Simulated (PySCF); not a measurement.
Bonds: Al1-C2 1.958 Å, Al1-C3 1.954 Å, Al1-N4 1.802 Å, N4-Si5 1.736 Å. C2 carries H6, H7, H8; C3 carries H9, H10, H11; N4 carries H12; Si5 carries H13, H14, H15.

PySCF calculation with GIAO B3LYP/pcSseg-1 (pcSseg-2 on Al) shieldings and PBE0-D3(BJ)/def2-SVP geometry; non-relativistic, single conformer, in vacuum, rapidly exchanging positions averaged.

δ = σ(ref) − σ, references computed at the same level: $^{13}$C (179.24 ppm), $^{1}$H (31.38 ppm), $^{29}$Si (337.86 ppm) against TMS; $^{27}$Al (571.15 ppm) against [Al(H2O)6]3+; $^{15}$N (263.54 ppm) against NH3.

```tsv
atoms	nucleus	count	δ (ppm)
H12	$^{1}$H	1	0.49
C2/C3	$^{13}$C	2	-13.0
Al1	$^{27}$Al	1	?
N4	$^{15}$N	1	?
Si5	$^{29}$Si	1	-60.8
H6/H7/H8/H9/H10/H11	$^{1}$H	6	-0.37
H13/H14/H15	$^{1}$H	3	4.64
```

Q: Fill in the missing shifts.

A: 
- Al1: 263.8 ppm, aluminium bonded to 2 C, N
- N4: 47.2 ppm, nitrogen bonded to Al, Si, H

Exchangeable OH/NH protons stand at their gas-phase positions; hydrogen bonding in a real sample shifts them, mostly to higher δ. Shifts are as computed, not scaled to solution data. Of 1211 compounds with measured shifts, 218 miss one by over three times the rms of a fit or turn the order of signals round; such compounds aren't used in these exercises. Experimental scales use liquid or dissolved standards, which lie at an offset from isolated NH3 (liquid NH3: subtract about 20 ppm).

Cost: the B3LYP/pcSseg-1 Al:pcSseg-2 NMR shielding run behind this (15 atoms in its input) took 11 s on one thread of Intel Xeon 6975P-C, with a peak memory of 0.99 GiB. The host was shared, so the time is rough.
